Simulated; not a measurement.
Values are calculated unless marked as measured or tabulated.
Trend from Ne+ to Rn+: ionisation energy by Delta-SCF between NIST ground configurations, and size. Code: a radial shooting solver on a logarithmic mesh with Libxc functionals. Model: Dirac Kohn-Sham, PBE, spin-unpolarised, spherical densities, point nucleus; open shells fill j = l - 1/2 first.

species      configuration  IE (eV)  NIST (eV)       kind   -e(HOMO) (eV)  outermost  <r> outermost (bohr)  r at 0.001 e/bohr^3 (bohr)
Ne+           [He] 2s2 2p5   43.217     40.963       exp.  32.228 (2p3/2)      2p3/2                 0.884                        2.63
Ar+           [Ne] 3s2 3p5   28.577     27.630       exp.  22.043 (3p3/2)      3p3/2                  1.56                        3.44
Kr+      [Ar] 3d10 4s2 4p5   24.888     24.360       exp.  19.286 (4p3/2)      4p3/2                  1.84                        3.73
Xe+      [Kr] 4d10 5s2 5p5   21.222     20.975  semi-emp.  16.526 (5p3/2)      5p3/2                  2.22                        4.11
Rn+               [Hg] 6p5   19.057       19.0     theory  14.745 (6p3/2)      6p3/2                  2.44                        4.27

Reference values: NIST Atomic Spectra Database (exp. = measured, semi-emp. = semi-empirical, theory = theoretical value adopted there). Spin polarisation and multiplet splitting are left out, so open shells lie too high by an amount that depends on their filling.

Beside tabulated values, note that spin-unpolarised runs miss the spin-polarisation part of the exchange energy of open shells.

Run times: 10 timed runs behind this needed 0.05 to 0.21 s of wall time each (median 0.11 s), on one thread (processor not recorded).
